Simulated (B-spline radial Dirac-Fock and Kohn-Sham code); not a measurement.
## Fr: input and output of one calculation

ΔSCF core binding energies without Breit or QED terms, calculated with a radial atomic solver. Keys: rel is the Hamiltonian (dirac, or spin-free x2c and nr, where L3 and M5 stand for the whole 2p and 3d shells), method is hf or an exchange,correlation pair (spin-unpolarised, also for the hole states), nuc the nuclear model, radius_factor scales its radius, rmax is the box in bohr, h the logarithmic mesh step, order the B-spline order, points the quadrature points per cell, c_factor scales the speed of light, and damp, ndamp, maxit and tol steer the iteration. The run stops when the commutator error falls below 10·tol·max(1, Z/10), or the numerical noise floor, and the energy has settled to about 1e-8 Ha; the virial ratio is −V/T.

Input (task.json):

```json
{"items": [{"Z": 87, "q": 0, "cfg": [[1, 0, 2], [2, 0, 2], [2, 1, 6], [3, 0, 2], [3, 1, 6], [3, 2, 10], [4, 0, 2], [4, 1, 6], [4, 2, 10], [4, 3, 14], [5, 0, 2], [5, 1, 6], [5, 2, 10], [6, 0, 2], [6, 1, 6], [7, 0, 1]], "A": 223, "rrms": 5.6951, "do": "settings", "holes": ["K", "L3", "M5"],
  "settings": [{"rel": "dirac", "method": "hf", "nuc": "fermi", "radius_factor": 1.0, "rmax": 80.0, "h": 0.3, "order": 8, "points": 10, "c_factor": 1.0, "maxit": 60, "damp": 0.5, "ndamp": 3, "tol": 1e-08}]}]}
```

Command: `python xray2_run.py task.json out`

Ground-state iterations:

```
iter   energy (Ha)        error
   1   -24306.76161637  2.77e+00
   2   -24307.75994729  1.64e-01
   3   -24307.94032508  4.65e-02
   4   -24307.94701650  2.01e-02
   5   -24307.94836226  3.24e-03
   6   -24307.94847853  1.13e-03
   7   -24307.94849468  2.36e-04
   8   -24307.94849723  5.77e-05
   9   -24307.94849742  9.38e-06
  10   -24307.94849742  1.35e-06
  11   -24307.94849742  7.89e-08
```

The ground state converged in 11 iterations, with total energy -24307.94850 Ha, virial ratio 1.84039 and highest orbital energy -3.61 eV. ΔSCF binding energies: K (1s) 101736.2 eV, L3 (2p3/2) 15079.6 eV, M5 (3d5/2) 3007.3 eV.
